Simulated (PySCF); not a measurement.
A mixed set of molecules.

All values: CAM-B3LYP/def2-SVPD (PySCF) at GFN2-xTB geometries, gas phase, one conformer each. Core orbitals are frozen in the response; Δα² is half the sum of the squared differences of the principal polarisabilities.

**Question.** Rank by HOMO–LUMO gap, lowest first.
A. `C#C[P@@H](=O)C1CCC1`
B. `C=NC[Si@@H](Cl)CC#N`
C. `[PH]1(C=C(C)C(=C1)C)=O`
D. `[H]/N=C(\C#C)C(C)C`
E. `C/C=C(/C)CC#N`
F. `C=C[C@@H]1CC(F)=CO1`

**Answer.** C (7.51 eV), F (8.59 eV), D (9.06 eV), B (9.47 eV), E (9.61 eV), A (9.80 eV).

**Question.** Rank by polarisability anisotropy Δα, highest first.
A. `FC(F)(F)C1=NC=CP=C1`
B. `[CH:1]#[C:2][P@@H:3](=[O:4])[CH:5]1[CH2:6][CH2:7][CH2:8]1` with C2–P3–C5–C6 62°, P3–C5–C6–C7 102°, C5–C6–C7–C8 10°, C6–C7–C8–C5 -10°, P3–C5–C8–C7 -105°
C. `CC1=C[PH](=O)C=C1C`
D. `[CH3:1]/[CH:2]=[C:3](/[CH3:4])[CH2:5][C:6]#[N:7]` with C2–C3–C5–C6 78°
E. `[CH2:1]=[CH:2][C@@H:3]1[CH2:4][C:5]([F:6])=[CH:7][O:8]1` with C1–C2–C3–C4 -114°
F. `[CH2:1]=[N:2][CH2:3][Si@@H:4]([Cl:5])[CH2:6][C:7]#[N:8]` with C1–N2–C3–Si4 115°, N2–C3–Si4–Cl5 -60°, C3–Si4–C6–C7 72°

**Answer.** A (6.66 Å³), C (6.35 Å³), B (5.03 Å³), F (4.80 Å³), E (4.45 Å³), D (2.86 Å³).

All values together:

```csv
SMILES,formula,μ (D),HOMO (eV),LUMO (eV),α (Å³),Δα (Å³),electrons,α per electron (Å³)
C=NC[Si@@H](Cl)CC#N,C4H7ClN2Si,3.95,-9.21,0.27,14.24,4.80,76,0.187
C=C[C@@H]1CC(F)=CO1,C6H7FO,1.62,-7.61,0.98,10.70,4.45,60,0.178
CC1=C[PH](=O)C=C1C,C6H9OP,5.81,-8.33,-0.82,13.58,6.35,68,0.200
C/C=C(/C)CC#N,C6H9N,3.97,-8.63,0.99,10.99,2.86,52,0.211
FC(F)(F)c1cpccn1,C5H3F3NP,3.59,-9.52,-1.54,12.98,6.66,82,0.158
[H]/N=C(\C#C)C(C)C,C6H9N,1.98,-9.17,-0.11,11.48,5.00,52,0.221
C#C[P@@H](=O)C1CCC1,C6H9OP,4.61,-9.19,0.61,13.27,5.03,68,0.195
```

Conformers: `[CH2:1]=[N:2][CH2:3][Si@@H:4]([Cl:5])[CH2:6][C:7]#[N:8]` with C1–N2–C3–Si4 115°, N2–C3–Si4–Cl5 -60°, C3–Si4–C6–C7 72°; `[CH2:1]=[CH:2][C@@H:3]1[CH2:4][C:5]([F:6])=[CH:7][O:8]1` with C1–C2–C3–C4 -114°; `[CH3:1]/[CH:2]=[C:3](/[CH3:4])[CH2:5][C:6]#[N:7]` with C2–C3–C5–C6 78°; `[H]/[N:4]=[C:3](\[C:2]#[CH:1])[CH:5]([CH3:6])[CH3:7]` with C2–C3–C5–C6 -60°; `[CH:1]#[C:2][P@@H:3](=[O:4])[CH:5]1[CH2:6][CH2:7][CH2:8]1` with C2–P3–C5–C6 62°, P3–C5–C6–C7 102°, C5–C6–C7–C8 10°, C6–C7–C8–C5 -10°, P3–C5–C8–C7 -105°.

**Question.** How closely does the mean polarisability follow the number of electrons in this set?

**Answer.** The correlation coefficient is 0.78; α per electron runs from 0.158 to 0.221 Å³.

Cost: 7 timed runs behind this (TDDFT CAM-B3LYP/def2-SVPD; inputs of 13 to 17 atoms) needed 45 s to 2.3 min of wall time each (median 82 s), on one thread of various Arm Neoverse and Intel Xeon processors (where recorded). Some hosts were shared with other jobs.
